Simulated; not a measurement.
Program: an electronic-structure code. Geometries: PBE0-D4/def2-TZVP. ΔE: electronic, gas phase. CCSD(T)/CBS adds triple-zeta CCSD(T) − MP2 to the extrapolated MP2 energy (def2 sets, frozen cores). Double bonds are as drawn, so ΔE can hold a change between cis and trans. DFT in def2-TZVPP. B3LYP here is the variant with VWN-RPA as its local correlation; programs differ in this. For As outer-core shells are correlated without core-valence functions, which leaves a few kJ/mol of doubt a bond. Scalar relativity is left out up to krypton. Each species was taken in one conformer, which may not be the lowest. Close contacts that the SMILES don't draw, and that count in the energies: F···B 1.81 Å in `B/C=C(/B)CF`; H···B 1.36 Å in `B[As](C)[SiH3]`.

Consider the ligand exchange at a B–C bond: `B/C=C(/B)CF` + `C[AsH][SiH3]` → `B[As](C)[SiH3]` + `B/C=C/CF`.

Problem. Is it downhill or uphill in electronic energy at CCSD(T)/CBS, and by how much? (Estimate.)

Solution. The calculation gave: Downhill: ΔE = -15.7 kJ/mol.

Problem. What do these levels give: B3LYP-D4, ωB97X-V, PBE, r2SCAN, B3LYP, HF/def2-TZVPP, MP2/def2-TZVPP, CCSD(T)/def2-TZVPP, HF/def2-QZVPP, MP2/def2-QZVPP, SCS-MP2/def2-QZVPP, CCSD/CBS(def2)? (Best estimate.)

Solution. The program gave: B3LYP-D4 -2.4, ωB97X-V -5.5, PBE -29.4, r2SCAN -19.6, B3LYP -1.7, HF/def2-TZVPP 34.9, MP2/def2-TZVPP -22.3, CCSD(T)/def2-TZVPP -11.0, HF/def2-QZVPP 35.7, MP2/def2-QZVPP -24.7, SCS-MP2/def2-QZVPP -10.7, CCSD/CBS(def2) -9.4 kJ/mol.

Largest T1 diagnostic among the species: 0.013.

From PBE to PBE0 (25 % exact exchange), in def2-TZVPP and without D4, ΔE moves by +4.0 kJ/mol. In def2-TZVPP, CCSD(T) changes the Hartree–Fock value by −45.9 kJ/mol (the triples alone add −6.2 kJ/mol) and MP2 changes it by −57.2 kJ/mol.

Wall times of runs on species here (10 to 13 atoms): PBE0-D4/def2-TZVPP single point (4 runs), 1.9 to 3.7 s each; B3LYP-D4/def2-TZVPP single point (4 runs), 2.9 to 6.5 s each; wB97X-V/def2-TZVPP single point (4 runs), 5 to 9.5 s each; MP2/def2-QZVPP single point (4 runs), 12 to 37 s each; PBE0-D4/def2-TZVP vibrational analysis, 80 s; CCSD(T)/def2-TZVPP single point (4 runs), 55 s to 5.2 min each. They ran on 4 threads of various Arm Neoverse and Intel Xeon processors. The hosts were shared, and the program was a development build.
